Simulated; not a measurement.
Input (CCSD(T,full)/cc-pwCVTZ): A basis named .json is the Basis Set Exchange file of that set.

Input:
```yaml
crystal:
  periodic: [false, false, false]
  atoms:
    - {symbol: C, position_ang: [-0.00000000, -0.00000000, -0.62581252]}
    - {symbol: N, position_ang: [0.00000000, 0.00000000, 0.53641073]}
basis:
  gaussian:
    orbitals: cc-pwCVTZ.json
magnetization: {spin_polarized: true, initial_magnetization: 1}
correlation: {method: ccsd_t, frozen_orbitals: {C: 0, N: 0}}
```

End of the output:

```
mean field -2509.87846358 eV, -92.2363322798 hartree, gradient 2.4e-6 eV, S^2 1.119651; 7 other end points of the search recorded, 0 dependent functions left out
determinant -2509.87846358 eV, -92.2363322798 hartree, with singles and doubles -2521.02135479 eV, -92.6458259789 hartree
determinant -2509.47070758 eV, -92.2213475231 hartree, with singles and doubles -2520.51337844 eV, -92.6271581925 hartree
determinant -2509.42699782 eV, -92.2197412190 hartree, with singles and doubles -2520.97543497 eV, -92.6441384567 hartree
determinant -2509.35916891 eV, -92.2172485528 hartree, with singles and doubles -2519.98563558 eV, -92.6077640000 hartree
determinant -2509.87846358 eV, -92.2363322798 hartree, with singles and doubles -2521.14381039 eV, -92.6503261391 hartree
determinant -2509.47070758 eV, -92.2213475231 hartree, with singles and doubles -2521.08643885 eV, -92.6482177740 hartree
determinant -2509.42699782 eV, -92.2197412190 hartree, with singles and doubles -2521.13288177 eV, -92.6499245198 hartree
reference -2509.87846358 eV, -92.2363322798 hartree; 7, 6 occupied and 79, 80 virtual orbitals, 519 factors
second order -10.23196501 eV of doubles, -0.00000000 eV of singles
coupled cluster: 0.36 GiB planned
cycle   1  -11.26534871 eV  change   -1.9e-6 eV  update   2.6e-6
coupled cluster: 0.36 GiB planned
perturbative correction -0.54063303 eV, -0.0198678976 hartree
Total energy: -2521.68444533 eV, -92.6701941068 hartree
```

The determinant is spin-contaminated: <S^2> is 1.12 against 0.75 for a pure state.
